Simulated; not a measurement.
Question: Bk I, configuration [Rn] 5f9 7s1 7p1 (not the ground configuration). All-electron calculation, Dirac Kohn-Sham, LDA (Slater exchange, Perdew-Wang correlation), spin-unpolarised, spherical densities, finite nucleus; open shells are shared between the two j in proportion to 2j + 1; Fermi nuclear charge, rms radius 5.82 fm (estimated from 0.836 A^(1/3) + 0.57 fm). Program: a radial shooting solver on a logarithmic mesh with Libxc functionals. Some entries of the table are withheld. Estimate them.

orbital,occ.,eigenvalue (hartree),<r^2> (bohr^2),<r> (bohr)
1s1/2,2,-4836.426,0.0002252,0.01261
2s1/2,2,-922.0268,0.003285,0.05206
2p1/2,2,-892.1903,0.002231,0.04178
2p3/2,4,-708.7782,0.003389,0.05271
3s1/2,2,-236.6677,(1),0.1359
3p1/2,2,-222.7367,0.01899,(2)
3p3/2,4,-179.8968,0.02504,(3)
3d3/2,4,-157.6867,0.01865,0.1261
3d5/2,6,-149.2608,0.02025,0.1318
4s1/2,2,-62.10794,0.09767,(4)
4p1/2,2,-55.66952,0.09659,0.2910
4p3/2,4,-44.19477,0.1230,0.3290
4d3/2,4,-33.92239,0.1206,0.3235
4d5/2,6,-31.85193,0.1287,0.3346
4f5/2,6,-18.30711,0.1186,0.3190
4f7/2,8,-17.74365,0.1224,0.3244
5s1/2,2,-14.13368,0.4050,0.6017
5p1/2,2,-11.51646,0.4339,(5)
5p3/2,4,-8.61099,0.5537,(6)
5d3/2,4,-4.76161,0.6808,0.7740
5d5/2,6,-4.32945,0.7314,0.8022
6s1/2,2,-2.05555,1.985,1.332
6p1/2,2,-1.28808,2.502,1.490
6p3/2,4,-0.83980,3.525,1.765
5f5/2,3.85714,-0.22561,1.878,1.221
7s1/2,1,(7),16.55,3.819
5f7/2,5.14286,-0.17190,2.076,1.275
7p1/2,0.333333,-0.08318,30.14,5.122
7p3/2,0.666667,-0.05772,43.10,6.139

Answer: 
(1) 3s1/2 <r^2> (bohr^2): 0.02130
(2) 3p1/2 <r> (bohr): 0.1271
(3) 3p3/2 <r> (bohr): 0.1467
(4) 4s1/2 <r> (bohr): 0.2939
(5) 5p1/2 <r> (bohr): 0.6213
(6) 5p3/2 <r> (bohr): 0.7021
(7) 7s1/2 eigenvalue (hartree): -0.19078

Time and hardware: the calculation behind this took 0.24 s of wall time on one thread (processor not recorded).
